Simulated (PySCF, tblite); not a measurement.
Isomers of C6H11NOSi. Calculated harmonic vibrations of the isolated species, GFN2-xTB (tblite), most abundant isotopes, no scaling. This tight-binding method is rough: wavenumbers can miss measured ones by several per cent, in bad cases by 10 to 20. Modes of hydrogen on silicon can be 10 to 20 % off. One conformer each.

Electronic energies: PBE0/pcSseg-1 single points on the GFN2-xTB geometries (PySCF, gas phase).

```csv
SMILES,"electronic energy, lowest = 0 (kcal/mol)"
C=C(C#N)C[SiH2]COC,83.6
O=C=N[SiH]1CCCCC1,0.0
C=CC[C@H](C#N)CO[SiH3],65.5
CCO[Si@H]1C[C@H](C#N)C1,46.0
CO[SiH2]/C=C/CCC#N,56.0
CO[C@@H]1[C@@H]([SiH3])[C@@H]1CC#N,88.9
C[SiH2]OC/C=C/CC#N,53.5
```

Question: How do GFN2-xTB zero-point energies change the relative energies?

Answer: 
```
                            SMILES  ZPE (kcal/mol)  of it from modes above 1550 cm⁻¹  electronic (kcal/mol)  with ZPE, lowest = 0 (kcal/mol)  lowest mode (cm⁻¹)  rings
                 O=C=N[SiH]1CCCCC1           101.5                              49.2                    0.0                              0.0                   8      1
           CCO[Si@H]1C[C@H](C#N)C1            99.2                              49.5                   46.0                             43.8                  20      1
                C[SiH2]OC/C=C/CC#N            95.8                              50.8                   53.5                             47.9                  18      0
                CO[SiH2]/C=C/CCC#N            96.3                              50.5                   56.0                             50.8                  36      0
            C=CC[C@H](C#N)CO[SiH3]            95.3                              49.9                   65.5                             59.3                  28      0
                C=C(C#N)C[SiH2]COC            95.4                              50.5                   83.6                             77.5                  29      0
CO[C@@H]1[C@@H]([SiH3])[C@@H]1CC#N            95.1                              47.2                   88.9                             82.5                  56      1
```

The zero-point energies span 6.4 kcal/mol, from `CO[C@@H]1[C@@H]([SiH3])[C@@H]1CC#N` to `O=C=N[SiH]1CCCCC1`. The order is unchanged.

Question: And how do the electronic energies of GFN2-xTB itself compare?

Answer: `O=C=N[SiH]1CCCCC1` 0.0; `CCO[Si@H]1C[C@H](C#N)C1` 44.3; `C[SiH2]OC/C=C/CC#N` 49.1; `CO[SiH2]/C=C/CCC#N` 51.2; `C=CC[C@H](C#N)CO[SiH3]` 43.9; `C=C(C#N)C[SiH2]COC` 89.8; `CO[C@@H]1[C@@H]([SiH3])[C@@H]1CC#N` 77.1 kcal/mol, lowest = 0. Against the energies above, taken from the same isomer `O=C=N[SiH]1CCCCC1`, the largest difference is 21.6 kcal/mol.

Question: What do entropy and thermal enthalpy add at 298.15 K and 1 bar (rigid rotor, harmonic oscillator, one conformer each)?

Answer: 
| SMILES | point group | symmetry number | S (cal/(mol K)) | H − H(0) (kcal/mol) | ZPE + H − H(0) − TS (kcal/mol) |
| --- | --- | --- | --- | --- | --- |
| CO[SiH2]/C=C/CCC#N | C1 | 1 | 113.2 | 8.31 | 70.9 |
| C=CC[C@H](C#N)CO[SiH3] | C1 | 1 | 109.6 | 7.97 | 70.6 |
| C=C(C#N)C[SiH2]COC | C1 | 1 | 109.5 | 8.13 | 70.9 |
| CO[C@@H]1[C@@H]([SiH3])[C@@H]1CC#N | C1 | 1 | 105.5 | 7.77 | 71.5 |

Not tabulated: `O=C=N[SiH]1CCCCC1` (lowest mode only 8 cm⁻¹); `CCO[Si@H]1C[C@H](C#N)C1` (lowest mode only 20 cm⁻¹); `C[SiH2]OC/C=C/CC#N` (lowest mode only 18 cm⁻¹).

Wall time of the runs with 20 atoms in the input, where recorded: PBE0/pcSseg-1 NMR shielding in PySCF (7 runs), 23 to 82 s each. They ran on one thread of various AMD EPYC and Arm Neoverse processors (where recorded). Some hosts were shared with other jobs.
